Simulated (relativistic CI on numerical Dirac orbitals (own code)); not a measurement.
# Inner-shell lines of Fl LXXXVI

Method of calculation: Dirac-Coulomb-Breit CI, orbitals from a KLI potential per configuration, model QED (radiative potential, 1s self-energy scaled to tabulated hydrogen-like ionisation energies up to Z = 110 and extrapolated), unscaled Slater integrals (own radial code, finite nucleus).

Configurations in the expansion (outside the closed core 1s2 2p6 3s2 3p6 3d10): 2s²4s, 2s4s4p, 2s4s5p, 2s4p², 2s4p5p, 2s²4p. Levels of other configurations are missing.

The table holds the strongest lines. The upper levels have an inner-shell vacancy. Auger decay, open to those above the ionisation limit, is not computed, and radiative decays to configurations outside the model are missing too. Absolute energies can be off by a few tenths of a per cent, so close lines can change order. LS names give the leading component, which can be well under half, for lower levels too. Brackets number the levels in order of energy.

| E (eV) | Upper | Lower | A (s⁻¹) | gA (s⁻¹) |
| --- | --- | --- | --- | --- |
| 39422.4 | 2s4s4p ⁴P°1/2 [4] | 2s²4s ²S1/2 [1] | 5.52e+14 | 1.10e+15 |
| 39435.1 | 2s4s4p ⁴P°3/2 [5] | 2s²4s ²S1/2 [1] | 1.11e+15 | 4.46e+15 |
| 39441.2 | 2s4p² ⁴P1/2 [7] | 2s²4p ²P°1/2 [2] | 1.78e+15 | 3.56e+15 |
| 39444.4 | 2s4p² ⁴P3/2 [12] | 2s²4p ²P°3/2 [3] | 7.59e+14 | 3.03e+15 |
| 39447.5 | 2s4p² ²P1/2 [13] | 2s²4p ²P°3/2 [3] | 1.19e+15 | 2.37e+15 |
| 39450.6 | 2s4p² ²D5/2 [14] | 2s²4p ²P°3/2 [3] | 1.18e+15 | 7.08e+15 |
| 39456.4 | 2s4p² ²D3/2 [15] | 2s²4p ²P°3/2 [3] | 4.35e+14 | 1.74e+15 |
| 39458.1 | 2s4s4p ²P°1/2 [6] | 2s²4s ²S1/2 [1] | 6.85e+14 | 1.37e+15 |
| 40538.2 | 2s4p² ²P1/2 [13] | 2s²4p ²P°1/2 [2] | 6.88e+14 | 1.38e+15 |
| 40541.0 | 2s4s4p ²P°3/2 [9] | 2s²4s ²S1/2 [1] | 6.66e+14 | 2.67e+15 |
| 40547.1 | 2s4p² ²D3/2 [15] | 2s²4p ²P°1/2 [2] | 6.38e+14 | 2.55e+15 |
| 40554.1 | 2s4p² ⁴P5/2 [16] | 2s²4p ²P°3/2 [3] | 1.77e+14 | 1.06e+15 |
| 40559.6 | 2s4p² ²P3/2 [17] | 2s²4p ²P°3/2 [3] | 1.02e+15 | 4.10e+15 |
| 40561.5 | 2s4s4p ²P°1/2 [10] | 2s²4s ²S1/2 [1] | 6.09e+14 | 1.22e+15 |
| 42811.5 | 2s4p5p ⁴D3/2 [22] | 2s²4p ²P°1/2 [2] | 5.14e+14 | 2.06e+15 |
| 42824.9 | 2s4s5p ⁴P°3/2 [20] | 2s²4s ²S1/2 [1] | 5.25e+14 | 2.10e+15 |
| 42838.0 | 2s4p5p ⁴P3/2 [33] | 2s²4p ²P°3/2 [3] | 2.91e+14 | 1.16e+15 |
| 42839.0 | 2s4p5p ²D5/2 [34] | 2s²4p ²P°3/2 [3] | 5.26e+14 | 3.16e+15 |
| 43347.8 | 2s4p5p ²D3/2 [32] | 2s²4p ²P°1/2 [2] | 2.91e+14 | 1.16e+15 |
| 43364.1 | 2s4p5p ²D5/2 [40] | 2s²4p ²P°3/2 [3] | 3.47e+14 | 2.08e+15 |

The calculation behind this needed 0.4 s of wall time on one thread (processor not recorded).
